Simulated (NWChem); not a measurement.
```
             SMILES  formula  geometry optimised at
-  ----------------  -------  ---------------------
A           [Cl][K]      KCl          PBE0/def2-SVP
B   [I][Al]([I])[I]     AlI3          PBE0/def2-SVP
C           O=S(F)F     SOF2          PBE0/def2-SVP
D  [O]=[Ti]([F])[F]    TiOF2          PBE0/def2-SVP
```

### Question
Rank by vertical ionisation energy (ΔSCF), lowest first, as NWChem gives it at PBE/def2-SVP; def2 core potentials past Kr.

### Answer
A (8.53 eV), B (8.96 eV), D (11.80 eV), C (12.09 eV)
